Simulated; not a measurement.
All-electron atom: Lr5+ in [Rn] 5f12.

All-electron calculation, scalar-relativistic Kohn-Sham, PBE, spin-polarised, spherical densities, finite nucleus; open shells are filled with parallel spins first (spin-orbit coupling, left out, can overturn this in heavy ions); Fermi nuclear charge, rms radius 5.95 fm (estimated from 0.836 A^(1/3) + 0.57 fm). Program: a radial shooting solver on a logarithmic mesh with Libxc functionals.

Energy parts (hartree):
| part | energy |
|---|---|
| total | -37486.4425 |
| kinetic | 46599.3874 |
| electron-nucleus | -96986.5657 |
| Hartree | 13480.4050 |
| exchange-correlation | -579.6692 |

Orbitals (lengths in bohr, moments of r in powers of bohr):
1s up: occ. 1; eigenvalue (hartree) -5652.519; <r^2> 0.0001869
1s down: occ. 1; eigenvalue (hartree) -5652.519; <r^2> 0.0001869
2s up: occ. 1; eigenvalue (hartree) -1107.968; <r^2> 0.002748
2s down: occ. 1; eigenvalue (hartree) -1107.968; <r^2> 0.002748
2p up: occ. 3; eigenvalue (hartree) -878.1467; <r^2> 0.002641
2p down: occ. 3; eigenvalue (hartree) -878.1462; <r^2> 0.002641
3s up: occ. 1; eigenvalue (hartree) -291.2581; <r^2> 0.01768
3s down: occ. 1; eigenvalue (hartree) -291.2449; <r^2> 0.01768
3p up: occ. 3; eigenvalue (hartree) -229.0311; <r^2> 0.02000
3p down: occ. 3; eigenvalue (hartree) -229.0167; <r^2> 0.01999
3d up: occ. 5; eigenvalue (hartree) -184.2568; <r^2> 0.01685
3d down: occ. 5; eigenvalue (hartree) -184.2454; <r^2> 0.01685
4s up: occ. 1; eigenvalue (hartree) -80.63400; <r^2> 0.07973
4s down: occ. 1; eigenvalue (hartree) -80.62566; <r^2> 0.07974
4p up: occ. 3; eigenvalue (hartree) -60.40718; <r^2> 0.09655
4p down: occ. 3; eigenvalue (hartree) -60.40039; <r^2> 0.09655
4d up: occ. 5; eigenvalue (hartree) -43.34061; <r^2> 0.1042
4d down: occ. 5; eigenvalue (hartree) -43.33288; <r^2> 0.1042
4f up: occ. 7; eigenvalue (hartree) -26.42444; <r^2> 0.09718
4f down: occ. 7; eigenvalue (hartree) -26.41190; <r^2> 0.09715
5s up: occ. 1; eigenvalue (hartree) -20.71024; <r^2> 0.3200
5s down: occ. 1; eigenvalue (hartree) -20.67264; <r^2> 0.3196
5p up: occ. 3; eigenvalue (hartree) -14.15794; <r^2> 0.4166
5p down: occ. 3; eigenvalue (hartree) -14.11096; <r^2> 0.4162
5d up: occ. 5; eigenvalue (hartree) -8.20952; <r^2> 0.5528
5d down: occ. 5; eigenvalue (hartree) -8.15730; <r^2> 0.5525
5f up: occ. 7; eigenvalue (hartree) -2.74404; <r^2> 1.007
5f down: occ. 5; eigenvalue (hartree) -2.69436; <r^2> 1.016
6s up: occ. 1; eigenvalue (hartree) -4.82847; <r^2> 1.449
6s down: occ. 1; eigenvalue (hartree) -4.78821; <r^2> 1.457
6p up: occ. 3; eigenvalue (hartree) -3.19530; <r^2> 2.192
6p down: occ. 3; eigenvalue (hartree) -3.16780; <r^2> 2.209

The highest occupied level is 5f down at -73.317 eV. Spin moment in Bohr magnetons: 2. The spin density at the nucleus is -9.09 e/bohr^3 (1s 0.02, 2s -2.32, 3s -16.25, 4s 15.14, 5s -46.02, 6s 40.34). The density falls to 0.001 e/bohr^3 at r = 2.96 bohr. The electron density at the nucleus is 1.782e+07 e/bohr^3 (large components only). For comparison, the ionisation energy in NIST's Atomic Spectra Database is 80 eV (theoretical). In exact Kohn-Sham theory the highest level is minus the ionisation energy, but local and semilocal functionals leave it too shallow, through self-interaction and a potential that decays too fast; potentials with the right tail come closer.

Run time: the run behind this took 0.32 s of wall time on one thread (processor not recorded).
